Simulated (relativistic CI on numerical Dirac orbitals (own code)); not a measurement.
## Electric-dipole transitions in Ra40+

Calculated at this level of theory: Dirac-Coulomb-Breit CI, orbitals from a KLI potential per configuration, QED by a radiative potential, unscaled Slater integrals (own radial code, finite nucleus).

Configurations in the expansion (outside the closed core [Ar] 3d10): 4s2 4p6 4d10 4f2, 4s2 4p6 4d9 4f3, 4s2 4p6 4d10 4f 5s, 4s2 4p5 4d10 4f3, 4s2 4p6 4d10 4f 5p, 4s2 4p6 4d10 5s2, 4s 4p6 4d10 4f3, 4s2 4p6 4d10 5s 5p, 4s2 4p6 4d10 4f 5d, 4s2 4p6 4d9 4f2 5s, 4s2 4p6 4d10 5p2, 4s2 4p6 4d10 5s 5d, 4s2 4p6 4d10 4f 5f, 4s2 4p6 4d9 4f2 5p, 4s2 4p6 4d10 5p 5d, 4s2 4p6 4d10 4f 5g, 4s2 4p6 4d10 4f 6s, 4s2 4p6 4d10 5d2, 4s2 4p6 4d10 4f 6p, 4s2 4p5 4d10 4f2 5s, 4s2 4p6 4d10 4f 6d, 4s2 4p6 4d10 4f 6g, 4s2 4p6 4d10 4f 7s, 4s 4p6 4d10 4f 5s2, 4s 4p6 4d10 4f 5p2. Double excitations out of closed p, d and f shells are left out; levels of such configurations are missing from the list, as are those of other unlisted configurations, and high levels can miss mixing partners.

```tsv
λ vac (nm)	Lower	Upper	A (s⁻¹)	E lower (Ry)	E upper (Ry)
3.2887	4s2 4p6 4d10 4f2 3F_2 [2]	4s2 4p6 4d9 4f3 3D°_1 [389]	7.13e+12	0.2944	28.0031
3.3162	4s2 4p6 4d10 4f2 3F_3 [5]	4s2 4p6 4d9 4f3 3D°_2 [395]	6.07e+12	0.9681	28.4475
3.3221	4s2 4p6 4d10 4f2 3P_2 [8]	4s2 4p6 4d9 4f3 3S°_1 [399]	6.49e+12	1.3936	28.8236
3.3344	4s2 4p6 4d10 4f2 1G_4 [4]	4s2 4p6 4d9 4f3 1F°_3 [392]	7.18e+12	0.9511	28.2800
3.3355	4s2 4p6 4d10 4f2 3H_4 [1]	4s2 4p6 4d9 4f3 3G°_3 [375]	8.43e+12	0.0000	27.3206
3.3459	4s2 4p6 4d10 4f2 3H_5 [3]	4s2 4p6 4d9 4f3 3G°_4 [390]	9.15e+12	0.7880	28.0236
3.3540	4s2 4p6 4d10 4f2 3H_6 [7]	4s2 4p6 4d9 4f3 3G°_5 [394]	9.52e+12	1.2711	28.4403
3.3556	4s2 4p6 4d10 4f2 1I_6 [11]	4s2 4p6 4d9 4f3 1H°_5 [400]	9.72e+12	1.8806	29.0369
3.3718	4s2 4p6 4d10 4f2 3F_2 [2]	4s2 4p6 4d9 4f3 3G°_3 [375]	1.18e+12	0.2944	27.3206
3.3864	4s2 4p6 4d10 4f2 1I_6 [11]	4s2 4p6 4d9 4f3 1I°_6 [398]	9.05e+12	1.8806	28.7901
3.3884	4s2 4p6 4d10 4f2 3H_6 [7]	4s2 4p6 4d9 4f3 3H°_6 [391]	8.55e+12	1.2711	28.1651
3.3893	4s2 4p6 4d10 4f2 3P_2 [8]	4s2 4p6 4d9 4f3 1F°_3 [392]	1.91e+12	1.3936	28.2800
3.3962	4s2 4p6 4d10 4f2 3P_1 [9]	4s2 4p6 4d9 4f3 3D°_2 [395]	3.18e+12	1.6153	28.4475
3.3975	4s2 4p6 4d10 4f2 3H_5 [3]	4s2 4p6 4d9 4f3 3H°_5 [382]	7.65e+12	0.7880	27.6096
3.4142	4s2 4p6 4d10 4f2 3H_4 [1]	4s2 4p6 4d9 4f3 3H°_4 [367]	7.97e+12	0.0000	26.6903
3.4183	4s2 4p6 4d10 4f2 3F_4 [10]	4s2 4p6 4d9 4f3 3D°_3 [396]	1.99e+12	1.8125	28.4714
3.4183	4s2 4p6 4d10 4f2 1G_4 [4]	4s2 4p6 4d9 4f3 3H°_5 [382]	7.45e+11	0.9511	27.6096
3.4203	4s2 4p6 4d10 4f2 3F_3 [5]	4s2 4p6 4d9 4f3 3F°_3 [383]	1.78e+12	0.9681	27.6113
3.4411	4s2 4p6 4d10 4f2 1G_4 [4]	4s2 4p6 4d9 4f3 3F°_4 [380]	5.84e+12	0.9511	27.4333
3.4416	4s2 4p6 4d10 4f2 3F_4 [10]	4s2 4p6 4d9 4f3 3F°_4 [393]	7.40e+12	1.8125	28.2905
3.4440	4s2 4p6 4d10 4f2 3F_2 [2]	4s2 4p6 4d9 4f3 3D°_1 [368]	2.25e+12	0.2944	26.7538
3.4473	4s2 4p6 4d10 4f2 3P_2 [8]	4s2 4p6 4d9 4f3 3P°_2 [388]	2.60e+12	1.3936	27.8281
3.4596	4s2 4p6 4d10 4f2 3P_2 [12]	4s2 4p6 4d9 4f3 1D°_2 [397]	6.24e+12	2.2969	28.6368
3.4758	4s2 4p6 4d10 4f2 3P_2 [8]	4s2 4p6 4d9 4f3 3F°_3 [383]	2.01e+12	1.3936	27.6113
3.4764	4s2 4p6 4d10 4f2 3P_1 [9]	4s2 4p6 4d9 4f3 3P°_2 [388]	2.58e+12	1.6153	27.8281
3.4815	4s2 4p6 4d10 4f2 3P_2 [12]	4s2 4p6 4d9 4f3 3D°_3 [396]	3.53e+12	2.2969	28.4714
3.4818	4s2 4p6 4d10 4f2 3F_3 [5]	4s2 4p6 4d9 4f3 3D°_2 [374]	1.85e+12	0.9681	27.1405
3.5061	4s2 4p6 4d10 4f2 3F_4 [10]	4s2 4p6 4d9 4f3 3G°_5 [386]	5.24e+12	1.8125	27.8035
3.5072	4s2 4p6 4d10 4f2 3F_3 [5]	4s2 4p6 4d9 4f3 3F°_3 [372]	3.33e+12	0.9681	26.9509
3.5112	4s2 4p6 4d10 4f2 3F_2 [2]	4s2 4p6 4d9 4f3 3F°_2 [348]	4.79e+12	0.2944	26.2475
3.5277	4s2 4p6 4d10 4f2 3F_3 [5]	4s2 4p6 4d9 4f3 3G°_4 [369]	1.37e+12	0.9681	26.7996
3.5393	4s2 4p6 4d10 4f2 3P_2 [8]	4s2 4p6 4d9 4f3 3D°_2 [374]	3.18e+12	1.3936	27.1405
3.5405	4s2 4p6 4d10 4f2 3F_2 [2]	4s2 4p6 4d9 4f3 3G°_3 [341]	1.74e+12	0.2944	26.0327
3.5447	4s2 4p6 4d10 4f2 1G_4 [4]	4s2 4p6 4d9 4f3 1H°_5 [365]	8.36e+11	0.9511	26.6591
3.5486	4s2 4p6 4d10 4f2 3H_5 [3]	4s2 4p6 4d9 4f3 1H°_5 [356]	6.14e+11	0.7880	26.4678
3.5570	4s2 4p6 4d10 4f2 1I_6 [11]	4s2 4p6 4d9 4f3 3I°_7 [381]	4.00e+12	1.8806	27.4993
3.5592	4s2 4p6 4d10 4f2 3F_3 [5]	4s2 4p6 4d9 4f3 3G°_4 [362]	1.54e+12	0.9681	26.5710
3.5713	4s2 4p6 4d10 4f2 1G_4 [4]	4s2 4p6 4d9 4f3 1H°_5 [356]	2.86e+12	0.9511	26.4678
3.5738	4s2 4p6 4d10 4f2 3F_2 [2]	4s2 4p6 4d9 4f3 3G°_3 [329]	1.58e+12	0.2944	25.7927
3.6064	4s2 4p6 4d10 4f2 3H_5 [3]	4s2 4p6 4d9 4f3 3I°_6 [342]	2.50e+12	0.7880	26.0557
3.6083	4s2 4p6 4d10 4f2 3H_6 [7]	4s2 4p6 4d9 4f3 1K°_7 [360]	3.06e+12	1.2711	26.5262
3.6192	4s2 4p6 4d10 4f2 3H_5 [3]	4s2 4p6 4d9 4f3 3I°_6 [335]	8.20e+11	0.7880	25.9665
3.7118	4s2 4p6 4d10 4f2 3H_4 [1]	4s2 4p6 4d9 4f3 3I°_5 [262]	1.32e+12	0.0000	24.5503
3.7231	4s2 4p6 4d10 4f2 3H_4 [1]	4s2 4p6 4d9 4f3 3I°_5 [256]	1.11e+12	0.0000	24.4763
4.0724	4s2 4p6 4d10 4f2 3H_4 [1]	4s2 4p6 4d9 4f3 3I°_5 [140]	3.79e+11	0.0000	22.3769
```

Terms are leading LS components. Brackets give the number of a level in order of energy, since labels repeat. The list gives strong lines, with weight on those to low levels, without lines whose two gauges differ by over a factor of 2.5, among the lowest 400 of 1958 levels, so that lines to higher ones, which can be the strongest, are missing. Levels whose partners in the same complex of configurations lie outside the list can be far off, and so can their lines. Rates are taken at the computed energies, electric ones in the length gauge.

At this charge energies of transitions that change n are usually good to better than 1 %, and those within a shell (Δn = 0) to a few per cent. Terms inside the open d or f shell come out 10 to 20 % too wide with unscaled integrals.

LS names give the leading component of a level, which can be under half, so a name can repeat, a term be missing and a line seem to break the LS rules.

Cost: the calculation behind this took 3.8 s (wall time) on one thread of Intel Xeon 6975P-C (Granite Rapids). The host was shared with other jobs.
